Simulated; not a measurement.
Born–Oppenheimer molecular dynamics of CH5FGe (8 atoms, charge 0, multiplicity 1). It starts at the highest image of a converged band. Of that band: A vibrational analysis at the climbing image gives 2 clearly imaginary modes (1021i, 99i cm⁻¹): a point of higher order. A lower path may pass nearby, or the ends, which weren't checked, may share the extra mode.

The calculation used RKS PBE/def2-SVP.

```
ensemble                      : NVE (velocity Verlet)
time step                     : 0.5 fs
steps asked                   : 200
starting velocities drawn for : 100 K
seed                          : 2230
```

Frames 1 fs apart, positions in Å, forces in eV/Å.

Velocities at 80 fs (Å/ps):

```
Ge -0.75 -0.41 -2.31
F 1.46 3.81 8.35
H 12.84 -18.23 -15.89
C 0.83 -0.15 2.34
H 1.98 0.76 -0.77
H 8.27 4.34 10.10
H 3.73 0.01 -2.06
H -10.31 -26.94 -9.97
```

```xyz
8
Properties=species:S:1:pos:R:3:forces:R:3 time_fs=80 energy_less_start_eV=-0.134 T=272
Ge 0.157 -0.098 -0.629 0.51 -0.70 0.35
F 1.128 0.291 2.141 0.33 -0.30 -0.35
H 1.895 -0.229 1.948 -0.42 0.28 0.05
C -0.909 1.533 -0.634 -0.54 1.05 -0.56
H -1.998 1.530 -0.379 0.40 -0.09 -0.03
H -0.366 2.208 0.065 -0.07 0.02 0.19
H -0.758 2.050 -1.626 -0.16 -0.23 0.36
H -0.929 -1.050 0.087 -0.06 -0.03 -0.01
8
Properties=species:S:1:pos:R:3:forces:R:3 time_fs=81 energy_less_start_eV=-0.106 T=237
Ge 0.156 -0.098 -0.631 0.39 -0.83 0.45
F 1.130 0.295 2.149 1.15 -0.88 -0.59
H 1.905 -0.245 1.933 -1.24 0.86 0.29
C -0.909 1.533 -0.632 -0.28 1.22 -0.42
H -1.994 1.530 -0.380 0.29 -0.08 0.00
H -0.358 2.212 0.075 -0.24 -0.18 -0.04
H -0.755 2.049 -1.626 -0.16 -0.24 0.41
H -0.939 -1.077 0.077 0.08 0.12 -0.10
8
Properties=species:S:1:pos:R:3:forces:R:3 time_fs=82 energy_less_start_eV=-0.086 T=212
Ge 0.155 -0.099 -0.633 0.28 -0.93 0.53
F 1.132 0.298 2.157 1.39 -1.08 -0.71
H 1.903 -0.253 1.920 -1.48 1.06 0.40
C -0.908 1.535 -0.630 0.01 1.27 -0.22
H -1.988 1.530 -0.380 0.10 -0.07 0.06
H -0.352 2.215 0.086 -0.36 -0.32 -0.21
H -0.754 2.046 -1.622 -0.14 -0.18 0.33
H -0.949 -1.103 0.066 0.20 0.26 -0.18
8
Properties=species:S:1:pos:R:3:forces:R:3 time_fs=83 energy_less_start_eV=-0.096 T=224
Ge 0.155 -0.100 -0.635 0.20 -1.00 0.57
F 1.135 0.301 2.164 1.04 -0.86 -0.64
H 1.888 -0.251 1.911 -1.14 0.83 0.34
C -0.908 1.537 -0.629 0.25 1.16 0.00
H -1.980 1.528 -0.381 -0.13 -0.07 0.11
H -0.350 2.214 0.094 -0.40 -0.37 -0.29
H -0.753 2.041 -1.615 -0.10 -0.06 0.15
H -0.957 -1.126 0.053 0.28 0.37 -0.23
8
Properties=species:S:1:pos:R:3:forces:R:3 time_fs=84 energy_less_start_eV=-0.112 T=244
Ge 0.154 -0.100 -0.638 0.14 -1.03 0.59
F 1.138 0.303 2.172 0.18 -0.24 -0.36
H 1.861 -0.241 1.905 -0.27 0.21 0.06
C -0.907 1.540 -0.627 0.35 0.91 0.19
H -1.974 1.527 -0.380 -0.32 -0.07 0.15
H -0.352 2.210 0.100 -0.36 -0.32 -0.27
H -0.754 2.035 -1.607 -0.05 0.10 -0.10
H -0.962 -1.146 0.038 0.33 0.44 -0.26
8
Properties=species:S:1:pos:R:3:forces:R:3 time_fs=85 energy_less_start_eV=-0.100 T=229
Ge 0.154 -0.101 -0.640 0.11 -1.02 0.58
F 1.142 0.305 2.179 -0.94 0.62 0.07
H 1.833 -0.230 1.900 0.86 -0.65 -0.37
C -0.906 1.544 -0.625 0.26 0.56 0.31
H -1.971 1.524 -0.378 -0.39 -0.07 0.16
H -0.357 2.203 0.103 -0.24 -0.17 -0.15
H -0.755 2.030 -1.600 0.00 0.24 -0.34
H -0.964 -1.161 0.021 0.34 0.49 -0.26
8
Properties=species:S:1:pos:R:3:forces:R:3 time_fs=86 energy_less_start_eV=-0.077 T=201
Ge 0.153 -0.102 -0.641 0.12 -0.98 0.55
F 1.145 0.308 2.186 -1.62 1.17 0.40
H 1.812 -0.225 1.891 1.54 -1.21 -0.69
C -0.905 1.548 -0.624 0.01 0.20 0.28
H -1.971 1.521 -0.374 -0.33 -0.06 0.12
H -0.364 2.195 0.105 -0.06 0.05 0.05
H -0.757 2.028 -1.596 0.02 0.33 -0.47
H -0.963 -1.173 0.001 0.31 0.49 -0.25
8
Properties=species:S:1:pos:R:3:forces:R:3 time_fs=87 energy_less_start_eV=-0.091 T=218
Ge 0.152 -0.104 -0.643 0.16 -0.89 0.51
F 1.147 0.311 2.193 -1.29 0.93 0.30
H 1.806 -0.230 1.876 1.22 -0.97 -0.59
C -0.904 1.553 -0.621 -0.32 -0.10 0.11
H -1.975 1.518 -0.369 -0.16 -0.05 0.06
H -0.372 2.186 0.107 0.12 0.27 0.26
H -0.758 2.029 -1.597 0.02 0.34 -0.44
H -0.959 -1.179 -0.022 0.25 0.46 -0.21
8
Properties=species:S:1:pos:R:3:forces:R:3 time_fs=88 energy_less_start_eV=-0.116 T=249
Ge 0.152 -0.105 -0.645 0.24 -0.76 0.46
F 1.149 0.314 2.201 -0.29 0.10 -0.18
H 1.810 -0.245 1.856 0.21 -0.14 -0.12
C -0.903 1.557 -0.619 -0.62 -0.28 -0.15
H -1.980 1.514 -0.364 0.05 -0.03 -0.02
H -0.379 2.181 0.112 0.26 0.44 0.40
H -0.759 2.033 -1.601 -0.01 0.27 -0.24
H -0.952 -1.181 -0.046 0.16 0.40 -0.16
8
Properties=species:S:1:pos:R:3:forces:R:3 time_fs=89 energy_less_start_eV=-0.108 T=240
Ge 0.151 -0.106 -0.647 0.35 -0.60 0.41
F 1.150 0.318 2.208 0.63 -0.70 -0.69
H 1.817 -0.261 1.834 -0.71 0.66 0.38
C -0.903 1.562 -0.617 -0.76 -0.30 -0.36
H -1.984 1.509 -0.359 0.22 0.00 -0.08
H -0.384 2.179 0.120 0.29 0.48 0.40
H -0.760 2.039 -1.608 -0.04 0.17 0.03
H -0.944 -1.179 -0.072 0.03 0.29 -0.09
8
Properties=species:S:1:pos:R:3:forces:R:3 time_fs=90 energy_less_start_eV=-0.086 T=212
Ge 0.151 -0.108 -0.649 0.49 -0.40 0.34
F 1.152 0.321 2.215 1.09 -1.14 -1.00
H 1.817 -0.271 1.816 -1.18 1.10 0.68
C -0.903 1.566 -0.615 -0.71 -0.18 -0.43
H -1.987 1.505 -0.354 0.31 0.02 -0.12
H -0.385 2.182 0.132 0.20 0.37 0.24
H -0.761 2.047 -1.615 -0.08 0.06 0.30
H -0.936 -1.174 -0.099 -0.12 0.16 -0.01
8
Properties=species:S:1:pos:R:3:forces:R:3 time_fs=91 energy_less_start_eV=-0.084 T=208
Ge 0.151 -0.110 -0.650 0.63 -0.18 0.26
F 1.154 0.324 2.222 1.07 -1.15 -1.03
H 1.806 -0.270 1.805 -1.15 1.10 0.71
C -0.904 1.569 -0.613 -0.50 0.00 -0.35
H -1.986 1.501 -0.351 0.29 0.04 -0.13
H -0.385 2.189 0.147 0.05 0.18 -0.01
H -0.763 2.056 -1.618 -0.10 -0.02 0.49
H -0.929 -1.168 -0.126 -0.29 0.02 0.07
```

Of the whole run (100 fs, mean temperature of the second half 263 K): The conserved energy stayed within 0.11 meV per atom of its start (net change 0.039 meV per atom), so the integration is sound. The kinetic energy rose, since the run started high on the potential surface and went downhill. It ends in pieces (CH4Ge + FH), so much of that is their flight and rotation, not heat. A run of 0.1 ps of so small a system gives no equilibrium averages. The orbitals stay closed-shell, which can raise the energy where a bond breaks towards radicals; this wasn't checked here.

The run took 3.6 min on 2 threads of Arm Neoverse V1, on a shared host, peak memory 0.12 GiB.
